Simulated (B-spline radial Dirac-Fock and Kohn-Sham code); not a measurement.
**Fr⁺: eigenvalues, ΔSCF and the reference**

System: francium as Fr⁺, configuration [Xe] 4f14 5d10 6s2 6p6.

The density-functional columns are spherical, spin-unpolarised Dirac-Kohn-Sham results without Breit or QED terms: −ε is minus the orbital energy of the initial state and ΔSCF the difference of two total energies. The reference in the last column comes from multi-electron Dirac-Fock with separately optimised hole states, Breit and Lamb-shift corrections added in first order. All numbers are from a radial B-spline solver, in eV; a selection of levels is shown. The Kohn-Sham columns are given as differences from the reference. For the 1s level of heavy atoms much of the gap between ΔSCF and the reference is the Breit and QED part, -605.4 eV here; for other levels the error of the functional can be larger.

```
     level  PBE −ε − DF  PBE ΔSCF − DF  LDA −ε − DF  LDA ΔSCF − DF  Dirac-Fock
    K (1s)        -30.6         +675.9       -106.9         +597.0    101136.5
   L1 (2s)       -169.2          -35.7       -181.2          -47.3     18652.6
L2 (2p1/2)       -110.9          +63.5       -116.8          +57.7     17912.8
L3 (2p3/2)       -144.4           -4.6       -147.2           -7.3     15037.6
   M1 (3s)       -104.5          -63.9       -107.7          -66.9      4666.9
M2 (3p1/2)        -84.0          -40.0        -85.4          -41.3      4334.5
M3 (3p3/2)        -85.4          -46.9        -85.9          -47.4      3675.9
M4 (3d3/2)        -62.2          -15.7        -62.0          -15.5      3144.2
M5 (3d5/2)        -64.5          -20.0        -64.3          -19.7      3009.0
   N1 (4s)        -61.5          -42.8        -63.2          -44.4      1169.0
N2 (4p1/2)        -52.7          -33.9        -53.5          -34.7      1021.6
N3 (4p3/2)        -51.6          -34.3        -52.5          -35.1       853.6
N4 (4d3/2)        -38.3          -21.0        -38.4          -21.1       615.6
N5 (4d5/2)        -38.1          -21.2        -38.3          -21.3       584.4
N6 (4f5/2)        -18.4           -1.2        -18.0           -0.8       270.9
N7 (4f7/2)        -18.6           -1.7        -18.2           -1.3       263.6
   O1 (5s)        -23.4          -13.4        -23.2          -13.2       249.2
O2 (5p1/2)        -18.2           -8.6        -17.9           -8.3       193.1
O3 (5p3/2)        -18.3           -9.4        -18.3           -9.4       157.5
O4 (5d3/2)         -8.0            0.0         -7.8           +0.2       73.45
O5 (5d5/2)         -7.9           -0.1         -7.8           +0.1       68.45
   P1 (6s)         -7.3           -1.8         -7.0           -1.5       40.74
P2 (6p1/2)         -4.0           +0.9         -3.8           +1.2       24.82
P3 (6p3/2)         -3.6           +0.9         -3.5           +1.1       19.83
```

For the outermost level NIST gives 22.4 ± 1.9 eV (semi-empirical); the differences from it are PBE −ε -6.22, PBE ΔSCF -1.72, LDA −ε -6.04, LDA ΔSCF -1.52, Dirac-Fock -2.57 eV.

Values without a named source are computed, but for edge energies of neutral atoms, which are taken from tables.
